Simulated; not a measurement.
Values are calculated unless marked as measured or tabulated.
Excited configurations of At XVII: one electron is placed in a higher orbital outside [Xe] 4f14. The ground configuration is [Xe] 4f14 5d1. Level of theory: scalar-relativistic Kohn-Sham, BLYP, spin-polarised, spherical densities, point nucleus; open shells are filled with parallel spins first (spin-orbit coupling, left out, can overturn this in heavy ions) (a radial shooting solver on a logarithmic mesh with Libxc functionals). Excitation = E - E(ground); binding = E(ion) - E, where the ion is the core of charge +17; n* = 17/sqrt(2 binding) in atomic units. These energies are relativistic, and a one-electron ion of charge +17 with no core already has n* below n in this formula (scalar-relativistic equation, point nucleus: 5f 4.999, 6s 5.993, 6p 5.996, 6d 5.998, 6f 5.999, 7s 6.993, 7p 6.996, 7d 6.998, 7f 6.999). The quantum defect is therefore taken as that value minus n*, so that it holds no relativistic shift of the bare ion.

[
 {"outer orbital": "5f", "excitation (eV)": "91.421", "binding (eV)": "241.32", "quantum defect": "0.962", "eigenvalue (eV)": "-231.37"},
 {"outer orbital": "6s", "excitation (eV)": "70.154", "binding (eV)": "262.59", "quantum defect": "2.124", "eigenvalue (eV)": "-254.82"},
 {"outer orbital": "6p", "excitation (eV)": "100.95", "binding (eV)": "231.80", "quantum defect": "1.877", "eigenvalue (eV)": "-224.79"},
 {"outer orbital": "6d", "excitation (eV)": "139.03", "binding (eV)": "193.71", "quantum defect": "1.492", "eigenvalue (eV)": "-187.60"},
 {"outer orbital": "6f", "excitation (eV)": "179.40", "binding (eV)": "153.35", "quantum defect": "0.935", "eigenvalue (eV)": "-148.38"},
 {"outer orbital": "7s", "excitation (eV)": "167.41", "binding (eV)": "165.34", "quantum defect": "2.116", "eigenvalue (eV)": "-161.03"},
 {"outer orbital": "7p", "excitation (eV)": "183.11", "binding (eV)": "149.64", "quantum defect": "1.870", "eigenvalue (eV)": "-145.63"},
 {"outer orbital": "7d", "excitation (eV)": "203.30", "binding (eV)": "129.45", "quantum defect": "1.486", "eigenvalue (eV)": "-125.82"},
 {"outer orbital": "7f", "excitation (eV)": "225.42", "binding (eV)": "107.33", "quantum defect": "0.946", "eigenvalue (eV)": "-104.04"}
]

The Delta-SCF ionisation energy is 332.74 eV (NIST Atomic Spectra Database: 335 eV, theoretical). Self-interaction in the functional shifts the binding energies and quantum defects, so they are the method's values and not measured ones. Open shells are spherical and high-spin; term and fine-structure splittings are not resolved. Spin-orbit splitting is averaged out at the scalar-relativistic level.

Run times: 11 timed runs behind this took 0.33 to 0.5 s of wall time each (median 0.45 s), on one thread (processor not recorded).
